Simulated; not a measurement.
All-electron atom: the thorium ion Th4.25+ in [Hg] 5f(up 0.5, down 0.5) 6p(up 2.5, down 2.25) (fractional occupations, a model configuration).

Calculated with a radial shooting solver on a logarithmic mesh with Libxc functionals: scalar-relativistic Kohn-Sham, LDA (Slater exchange, Perdew-Wang correlation), spin-polarised, spherical densities, finite nucleus; Fermi nuclear charge, rms radius 5.7848 fm.

Energy parts (hartree):
| part | energy |
|---|---|
| total | -26416.5257 |
| kinetic | 30748.0962 |
| electron-nucleus | -66486.8789 |
| Hartree | 9761.3100 |
| exchange-correlation | -439.0531 |

Orbitals (lengths in bohr, moments of r in powers of bohr; r(max) is where P^2 peaks; r(90%) holds 90 % of the orbital's charge):
\begin{tabular}{lrrrr}
orbital & occ. & eigenvalue (hartree) & r(max) & r(90%) \\ \hline
1s up & 1 & -4037.416 & 0.008461 & 0.0261 \\
1s down & 1 & -4037.416 & 0.008461 & 0.0261 \\
2s up & 1 & -749.8757 & 0.05000 & 0.0925 \\
2s down & 1 & -749.8754 & 0.05000 & 0.0925 \\
2p up & 3 & -628.4891 & 0.04244 & 0.0897 \\
2p down & 3 & -628.4888 & 0.04244 & 0.0897 \\
3s up & 1 & -188.8931 & 0.1413 & 0.224 \\
3s down & 1 & -188.8928 & 0.1413 & 0.224 \\
3p up & 3 & -154.9821 & 0.1435 & 0.234 \\
3p down & 3 & -154.9819 & 0.1435 & 0.234 \\
3d up & 5 & -124.3982 & 0.1171 & 0.220 \\
3d down & 5 & -124.3979 & 0.1171 & 0.220 \\
4s up & 1 & -48.40746 & 0.3151 & 0.475 \\
4s down & 1 & -48.40707 & 0.3151 & 0.475 \\
4p up & 3 & -37.31064 & 0.3357 & 0.515 \\
4p down & 3 & -37.31022 & 0.3357 & 0.515 \\
4d up & 5 & -25.76153 & 0.3391 & 0.549 \\
4d down & 5 & -25.76107 & 0.3391 & 0.549 \\
4f up & 7 & -13.38616 & 0.2959 & 0.576 \\
4f down & 7 & -13.38569 & 0.2959 & 0.576 \\
5s up & 1 & -11.66164 & 0.6594 & 0.985 \\
5s down & 1 & -11.66066 & 0.6594 & 0.985 \\
5p up & 3 & -8.26686 & 0.7323 & 1.12 \\
5p down & 3 & -8.26576 & 0.7323 & 1.12 \\
5d up & 5 & -4.61101 & 0.8350 & 1.36 \\
5d down & 5 & -4.60927 & 0.8349 & 1.36 \\
6s up & 1 & -2.96877 & 1.409 & 2.14 \\
6s down & 1 & -2.96297 & 1.408 & 2.14 \\
6p up & 2.5 & -2.11469 & 1.660 & 2.57 \\
6p down & 2.25 & -2.10839 & 1.659 & 2.57 \\
5f up & 0.5 & -1.40316 & 1.147 & 2.31 \\
5f down & 0.5 & -1.39872 & 1.145 & 2.31 \\
\end{tabular}

The highest occupied level is 5f down at -38.061 eV. The spin density at the nucleus is -1.955 e/bohr^3 (1s -0.281, 2s 0.077, 3s 0.064, 4s -0.007, 5s -0.040, 6s -1.769). Spin moment in Bohr magnetons: 0.25.

The run behind this needed 0.38 s on one thread (processor not recorded).
